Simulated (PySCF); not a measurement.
SMILES C=[CH][Sn]([NH2])([CH]=C)[O]C (C₅H₁₁NOSn), GFN2-xTB optimised geometry.

```
19

C     -1.73    -1.44     2.91
C     -2.44    -1.35     1.81
Sn    -1.74    -0.32     0.00
N     -2.07     1.70     0.00
C     -2.44    -1.13    -1.90
C     -2.92    -0.37    -2.87
O      0.31    -0.32     0.00
C      1.14    -1.44    -0.15
H     -0.74    -1.02     3.00
H     -2.10    -1.95     3.79
H     -3.43    -1.79     1.74
H     -2.17     2.07     0.94
H     -1.26     2.17    -0.40
H     -2.35    -2.20    -2.03
H     -3.24    -0.79    -3.81
H     -3.01     0.70    -2.76
H      2.17    -1.08    -0.11
H      1.00    -2.17     0.66
H      0.99    -1.94    -1.10
```

Density from PBE0/def2-SVP, def2 effective core potentials past Kr run with PySCF 2.14.0 at that geometry. The core electrons that the potentials of Sn replace are not part of the density.

Minimum of the electron density along straight lines between bonded atoms, close to the bond critical point (lines longer than 1.1 times the sum of covalent radii, or with two minima, are not listed):

```tsv
bond	length / Å	ρ at the minimum / e bohr⁻³	∇²ρ there / e bohr⁻⁵	position (fraction from the first atom)
C1–C2	1.317	0.347	-0.94	0.50
C2–Sn3	2.194	0.095	0.13	0.50
Sn3–N4	2.049	0.107	0.38	0.50
Sn3–C5	2.180	0.097	0.14	0.50
C5–C6	1.317	0.347	-0.94	0.50
Sn3–O7	2.049	0.092	0.45	0.51
O7–C8	1.393	0.268	-0.45	0.66
C1–H9	1.079	0.284	-1.10	0.64
C1–H10	1.082	0.281	-1.07	0.63
C2–H11	1.080	0.280	-1.06	0.63
N4–H12	1.014	0.329	-1.49	0.76
N4–H13	1.015	0.328	-1.50	0.77
C5–H14	1.082	0.279	-1.04	0.63
C6–H15	1.082	0.281	-1.07	0.63
C6–H16	1.077	0.285	-1.11	0.64
C8–H17	1.092	0.281	-1.06	0.63
C8–H18	1.094	0.279	-1.03	0.62
C8–H19	1.094	0.279	-1.03	0.62
```
